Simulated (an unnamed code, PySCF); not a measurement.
HF5Si2, singlet, at a GFN2-xTB geometry, with bond 2-1 at 1.4 times its length. Base run: CASSCF(4,4)/STO-3G (PySCF).

Here is a job for PySCF.
```python
from pyscf import gto, scf, mcscf
import numpy

mol = gto.Mole()
mol.atom = '''
    Si   -1.342653   -0.042573   -0.239103
    F    -2.160686   -1.698844    1.015367
    F    -1.972157    1.239402    0.470963
    Si    0.916299    0.008275   -0.109858
    F     1.648826    0.069982    1.295811
    F     1.544587    1.235593   -0.897760
    F     1.586605   -1.249057   -0.811399
    H    -1.959134   -0.152499   -1.545599
'''
mol.basis = 'sto-3g'
mol.charge = 0
mol.spin = 0
mol.verbose = 4
mol.build()

mf = scf.RHF(mol)
mf.kernel()
mc = mcscf.CASSCF(mf, 4, 4)
mc.fix_spin_(ss=0.0)
mc.kernel()
occ = numpy.linalg.eigvalsh(mc.fcisolver.make_rdm1(mc.ci, mc.ncas, mc.nelecas))[::-1]
ss = mc.fcisolver.spin_square(mc.ci, mc.ncas, mc.nelecas)[0]
print('natural occupations', occ.round(4), ' <S^2>', round(ss, 4))
```

Programs used: unnamed code, PySCF; a row that names a program was run with it.

Each row names what was changed in the base input (with any setting that the change needs).

```tsv
change	ΔE vs base (kcal/mol)	natural occupations	<S^2> of the state
base	0.000	1.98 1.78 0.22 0.02	0.00
conv_tol = 1e-5	0.000	1.98 1.78 0.22 0.02	0.00
code = unnamed; correction = SC-NEVPT2, all electrons	-71.3	-	-
active space = 8 electrons, 9 orbitals	?	?	0.00
solver = newton	0.000	1.98 1.78 0.22 0.02	0.00
state_average = 2 states	?	-	-
start = MP2 natural orbitals	-4.60	1.98 1.77 0.23 0.02	0.00
fix_spin_ = off	0.000	1.98 1.78 0.22 0.02	0.00
correction = SC-NEVPT2	-71.3	1.98 1.78 0.22 0.02	0.00
active space = 4 electrons, 3 orbitals	?	?	0.00
orbitals = fixed (CASCI); correction = SC-NEVPT2	-71.3	2.00 1.82 0.18 0.00	0.00
```

Question: Complete the blanks.

Answer: 
- active space = 8 electrons, 9 orbitals, ΔE vs base (kcal/mol): -24.38
- active space = 8 electrons, 9 orbitals, natural occupations: 1.98 1.97 1.97 1.77 0.23 0.03 0.02 0.02 0.00
- state_average = 2 states, ΔE vs base (kcal/mol): 4.38
- active space = 4 electrons, 3 orbitals, ΔE vs base (kcal/mol): 5.44
- active space = 4 electrons, 3 orbitals, natural occupations: 2.00 1.78 0.22

Active orbitals are taken around the Fermi level unless the row says otherwise; CASSCF can end in different local minima, and two programs can end on different orbitals. State-averaged rows give the lowest state.
